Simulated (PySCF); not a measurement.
Electron correlation in Ag (silver, neutral)

[Kr] 4d9 5s2, 2D determinant (an excited configuration). All numbers are calculated (PySCF 2.14, the spin-free X2C one-electron Hamiltonian (Gaussian nucleus), in x2c-TZVPPall with one added diffuse shell each of s, p, d, f type (9s7p7d3f1g, 95 functions)). Frozen: [Ar] 3d10; 19 electrons correlated.

| level | correlation energy (mhartree) |
| --- | --- |
| CCSD | -636.84 |
| (T) | -20.28 |
| CCSD(T) | -657.12 |

Diagnostics: T1 = 0.017, D1 = 0.0724, largest double amplitude 0.056.

Task: Is a single reference adequate?

Result: Yes, within this model without spin-orbit coupling: T1 lies below 0.03 and no double amplitude reaches 0.07.

This basis was not built for core-valence correlation, so the inner-shell part is incomplete.
